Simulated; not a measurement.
The numbers below are computed, except where a source is named.
Effect of the nuclear size on the seaborgium ion Sg+, [Rn] 5f14 6d3 7s2. Code: a radial shooting solver on a logarithmic mesh with Libxc functionals. Model: Dirac Kohn-Sham, BLYP, spin-unpolarised, spherical densities, finite nucleus; open shells are shared between the two j in proportion to 2j + 1; Fermi nuclear charge, rms radius 5.97 fm. The rms radius is varied about that value; shifts are against it.

rms radius (fm) = 4.8389: total energy shift (eV) -515; density at nucleus (e/bohr^3) 2.429e+07; 1s1/2 shift (meV) -189000; 2s1/2 shift (meV) -37400; 6s1/2 shift (meV) -151; 6p1/2 shift (meV) -8.90; 7s1/2 shift (meV) -15.3; 6d5/2 shift (meV) 7.72; 7p1/2 (empty) shift (meV) 1.69
rms radius (fm) = 5.6802: total energy shift (eV) -133; density at nucleus (e/bohr^3) 2.136e+07; 1s1/2 shift (meV) -48800; 2s1/2 shift (meV) -9650; 6s1/2 shift (meV) -38.9; 6p1/2 shift (meV) -2.32; 7s1/2 shift (meV) -3.93; 6d5/2 shift (meV) 1.99; 7p1/2 (empty) shift (meV) 0.434
rms radius (fm) = 5.9666: total energy shift (eV) 0; density at nucleus (e/bohr^3) 2.053e+07; 1s1/2 shift (meV) 0.000; 2s1/2 shift (meV) 0.000; 6s1/2 shift (meV) 0.000; 6p1/2 shift (meV) 0.000; 7s1/2 shift (meV) 0.000; 6d5/2 shift (meV) 0.000; 7p1/2 (empty) shift (meV) 0.000
rms radius (fm) = 6.426: total energy shift (eV) 216; density at nucleus (e/bohr^3) 1.934e+07; 1s1/2 shift (meV) 79200; 2s1/2 shift (meV) 15700; 6s1/2 shift (meV) 63.2; 6p1/2 shift (meV) 3.79; 7s1/2 shift (meV) 6.38; 6d5/2 shift (meV) -3.23; 7p1/2 (empty) shift (meV) -0.701
rms radius (fm) = 6.9034: total energy shift (eV) 444; density at nucleus (e/bohr^3) 1.826e+07; 1s1/2 shift (meV) 163000; 2s1/2 shift (meV) 32200; 6s1/2 shift (meV) 130; 6p1/2 shift (meV) 7.82; 7s1/2 shift (meV) 13.1; 6d5/2 shift (meV) -6.64; 7p1/2 (empty) shift (meV) -1.44

Slopes of the eigenvalues against <r^2> in GHz/fm^2, as finite differences over the two radii next to the reference (eigenvalue slopes, not the field-shift constants of lines): 1s1/2 3430000, 2s1/2 678000, 6s1/2 2740, 6p1/2 164, 7s1/2 276, 6d5/2 -140, 7p1/2 (empty) -30.4.

Time and hardware: 5 timed runs behind this took 0.3 s of wall time each, on one thread (processor not recorded).
